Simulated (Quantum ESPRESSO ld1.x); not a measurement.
Ag25+, configuration [Ar] 3d4.

All-electron calculation, scalar-relativistic Kohn-Sham, LDA (Slater exchange, Perdew-Zunger correlation), spin-unpolarised, spherical densities, point nucleus. Program: ld1.x of Quantum ESPRESSO 7.5.

Energy parts (eV):
part                      energy
total                 -134169.03
kinetic                139756.44
electron-nucleus      -300873.81
Hartree                 29917.29
exchange-correlation    -2968.95

Orbitals (lengths in bohr, moments of r in powers of bohr; r(90%) holds 90 % of the orbital's charge):
orbital	occ.	eigenvalue (eV)	r(90%)	<r>	<1/r>
1s	2	-26334.3	0.0559	0.03114	49.38
2s	2	-4744.43	0.207	0.1344	11.28
2p	6	-4368.06	0.190	0.1171	10.89
3s	2	-1566.03	0.505	0.3461	4.247
3p	6	-1443.31	0.505	0.3393	4.087
3d	4	-1266.64	0.473	0.3064	3.899

The highest occupied level is 3d at -1266.6 eV. Summed over all electrons, <r^2> = 1.653 bohr^2, which gives a Langevin (diamagnetic) susceptibility term of -1.31 x 10^-6 cm^3/mol. The density falls to 0.001 e/bohr^3 at r = 1.02 bohr.

The run behind this took 1.3 s of wall time on one thread (processor not recorded).
